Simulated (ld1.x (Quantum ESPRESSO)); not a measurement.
Pseudopotential generation for Ta (Z = 73): PAW, PW91, scalar-relativistic.

```json
{
  "Element": "tantalum",
  "Generator": "ld1.x (Quantum ESPRESSO) 7.5",
  "Type": "PAW",
  "Functional": "PW91",
  "Relativity": "scalar-relativistic",
  "Frozen core": "[Xe] 4f14",
  "Valence charge": "5",
  "Reference configuration": "5d3 6s2 6p0",
  "Partial waves": "6s (bound): rcut 2.50, rcutus 3.10 bohr; 6s channel at 0.85 Ry: rcut 2.50, rcutus 3.10 bohr; 6p (bound, empty): rcut 3.30, rcutus 3.75 bohr; 6p channel at 2.65 Ry: rcut 3.30, rcutus 3.75 bohr; 5d (bound): rcut 1.25, rcutus 1.55 bohr; 5d channel at 4.25 Ry: rcut 1.25, rcutus 1.55 bohr",
  "Local potential": "all-electron potential smoothed inside 3.20 bohr (lloc = -1)",
  "Core correction": "Bessel-smoothed model core inside 0.90 bohr",
  "Augmentation charge": "BG, radius 1.10 bohr"
}
```

All-electron outer shells of the reference configuration (PW91, scalar-relativistic, ld1.x):

```json
{"shell": "5p", "level (eV)": "-39.45", "outermost node (bohr)": "0.58", "outermost maximum (bohr)": "1.13"}
{"shell": "4f", "level (eV)": "-24.76", "outermost node (bohr)": "–", "outermost maximum (bohr)": "0.44"}
{"shell": "6s", "level (eV)": "-5.49", "outermost node (bohr)": "1.32", "outermost maximum (bohr)": "2.78"}
{"shell": "5d", "level (eV)": "-3.64", "outermost node (bohr)": "0.65", "outermost maximum (bohr)": "1.58"}
{"shell": "6p", "level (eV)": "-1.44", "outermost node (bohr)": "1.59", "outermost maximum (bohr)": "3.89"}
```

Is a potential produced?

No. ld1.x (Quantum ESPRESSO) 7.5 stopped with "new_paw_hamiltonian: negative rho": the spherical valence density built from the smooth waves and the augmentation charge turned negative at some radius.

The calculation behind this lasted 0.32 s of wall time on one thread (processor not recorded).
